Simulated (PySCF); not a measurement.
Isomers of C6H8F4, from PySCF, PBE0-D3(BJ)/def2-SVP geometry optimisation, gas phase. One conformer each, no zero-point energy, no frequencies.

Question: Which isomer lies lower at this level?
A. `[F:1][CH:2]([F:3])[C@H:4]1[C@H:5]([F:6])[CH2:7][CH2:8][C@@H:9]1[F:10]` with F1–C2–C4–C5 179°, C2–C4–C5–F6 -100°, C4–C5–C7–C8 -35°, C5–C7–C8–C9 44°, C7–C8–C9–F10 81°: A = 1567, B = 1123, C = 894.3 MHz, dipole 1.61 D
B. `[F:1][CH2:2]/[CH:3]=[CH:4]\[CH2:5][CH2:6][C:7]([F:8])([F:9])[F:10]` with F1–C2–C3–C4 -143°, C3–C4–C5–C6 -107°, C4–C5–C6–C7 66°: A = 2283, B = 717.3, C = 642.9 MHz, dipole 2.83 D

Answer: A. That is `FC(F)[C@H]1[C@H](F)CC[C@@H]1F`, 11.1 kcal/mol below the other.

```tsv
SMILES	mapped SMILES	E (Eh)	relative (kcal/mol)	relative (kJ/mol)	dipole (D)
FC(F)[C@H]1[C@H](F)CC[C@@H]1F	[F:1][CH:2]([F:3])[C@H:4]1[C@H:5]([F:6])[CH2:7][CH2:8][C@@H:9]1[F:10]	-631.71787	0.0	0.0	1.61
FC/C=C\CCC(F)(F)F	[F:1][CH2:2]/[CH:3]=[CH:4]\[CH2:5][CH2:6][C:7]([F:8])([F:9])[F:10]	-631.70013	11.1	46.6	2.83
```

As drawn, the higher has a C=C bond outside aromatic rings, which the lower lacks.

Run times: of two timed runs behind this (PBE0-D3(BJ)/def2-SVP geometry optimisation; inputs of 18 atoms), the shorter took 2.3 min of wall time and the longer 5.4 min, on one thread of Arm Neoverse N1 or Intel Xeon 6975P-C. The hosts were shared, so the times are rough.
